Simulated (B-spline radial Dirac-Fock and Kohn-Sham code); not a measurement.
## Compton profile of Fr⁴⁷⁺

System: francium as Fr⁴⁷⁺, configuration [Kr] 4d4.

Calculated with a radial atomic solver, using the impulse approximation on relativistic Hartree-Fock (Dirac-Fock) wave functions, averaged over the configuration. pz is in atomic units of momentum; subshell profiles are per electron, for a selection of subshells; open shells are spread over both j values by their weights.

| pz | J total | J 2s1/2 | J 3p1/2 | J 4d3/2 | J 4d5/2 |
| --- | --- | --- | --- | --- | --- |
| 0 | 1.655 | 0.0289 | 0.0364 | 0.0539 | 0.0548 |
| 0.46 | 1.651 | 0.0289 | 0.0364 | 0.0539 | 0.0548 |
| 0.68 | 1.646 | 0.0289 | 0.0364 | 0.0539 | 0.0548 |
| 1 | 1.637 | 0.0288 | 0.0364 | 0.0539 | 0.0548 |
| 1.5 | 1.614 | 0.0287 | 0.0363 | 0.0539 | 0.0548 |
| 2.1 | 1.575 | 0.0285 | 0.0363 | 0.0538 | 0.0548 |
| 3.2 | 1.471 | 0.0279 | 0.0361 | 0.0533 | 0.0542 |
| 4.6 | 1.290 | 0.0268 | 0.0352 | 0.0503 | 0.0509 |
| 6.8 | 0.9838 | 0.0246 | 0.0322 | 0.0374 | 0.0371 |
| 10 | 0.6740 | 0.0205 | 0.0239 | 0.0142 | 0.0134 |
| 15 | 0.4158 | 0.0136 | 0.0102 | 0.00323 | 0.00331 |
| 21 | 0.2323 | 0.00698 | 0.00266 | 0.00281 | 0.00285 |
| 31 | 0.09919 | 0.00183 | 0.00139 | 0.000968 | 0.000891 |
| 46 | 0.03588 | 0.000705 | 0.000921 | 0.000124 | 0.000102 |
| 68 | 0.01207 | 0.000614 | 0.000264 | 8.90e-06 | 6.29e-06 |
| 99 | 0.004016 | 0.000299 | 5.05e-05 | < 1e-6 | < 1e-6 |
| 150 | 0.001044 | 8.23e-05 | 6.81e-06 | < 1e-6 | < 1e-6 |

J(0) = 1.655. The 4p3/2 subshell gives the largest part, 18 %.

Mean momentum ⟨p⟩ by subshell (a.u.): 1s1/2 100, 2s1/2 35.8, 2p1/2 46.6, 2p3/2 38.7, 3s1/2 18.2, 3p1/2 21.6, 3p3/2 19.3, 3d3/2 23.1, 3d5/2 22.3, 4s1/2 10.9, 4p1/2 12.2, 4p3/2 11.4, 4d3/2 12.9, 4d5/2 12.6.
